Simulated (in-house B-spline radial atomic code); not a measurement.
**RPA and G0W0 on BHandHLYP: U VII (U6+)**

Configuration [Xe] 4f14 5d10 6s2 6p6, mean-field start BHandHLYP. Computed with an all-electron radial atomic-structure program (B-spline basis): all electrons, scalar-relativistic (spin-free one-electron X2C), finite nucleus, each spin shell either full or empty, empty states to l = 9 with an (l + 1/2)⁻⁴ tail; G0W0 by contour deformation at full frequency.

Without the two-electron picture change, the correlation of inner shells comes somewhat too large for so heavy an element.

Spin-orbit coupling, left out, splits p levels strongly here.

Command:
```bash
python run_gw.py task.json out
```
Settings (radii: box in bohr, nucleus in fm):
```
Z                        92
electrons                86
configuration            [Xe] 4f14 5d10 6s2 6p6
hamiltonian              x2c
method                   bhandhlyp
lmax                     9
rms_radius               5.8571
spin_polarised           False
box_radius               9.29
intervals                66
```

Cost of the run: 8 s on 1 thread of Arm Neoverse N1 (shared host).

Energies (hartree):

| term | value |
| --- | --- |
| mean-field total | -27980.89068 |
| Hartree-Fock functional on these orbitals | -27973.93571 |
| direct second order | -8.6126 |
| second-order exchange | 2.1277 |
| SOSEX correction | 2.028 |

**Question.** What is the RPA correlation energy, and what remains with SOSEX?

**Answer.** RPA gives -7.7301 hartree (-2.45 eV per electron); RPA + SOSEX gives -5.7022, and the second-order doubles -6.4849 hartree (no singles). RPA lacks exchange-type terms and so overcorrelates at short range.

Quasi-particle levels (eV):

```csv
level,occupied,mean field,Σx - vxc,Σc,QP weight,G0W0
6p,yes,-89.78,-2.57,?,?,?
5d,yes,-179.66,-6.28,1.24,0.892,-184.70
5f,no,-65.89,6.78,-4.19,0.957,-63.30
```

G0W0 = mean field + (Σx - vxc) + Σc, with Σc (partial-wave tail included) taken at the quasi-particle energy. Only the outer levels were computed. Levels of low weight are left out.

**Question.** Where does G0W0 put 6p?

**Answer.** At -93.47 eV, with Σc = -1.12 eV and a quasi-particle weight of 0.956. The tabulated removal energy is 89 ± 2 eV (NIST, tabulated theory); the calculation leaves out spin-orbit coupling, Breit and QED terms, and what these don't explain is the method's own error.
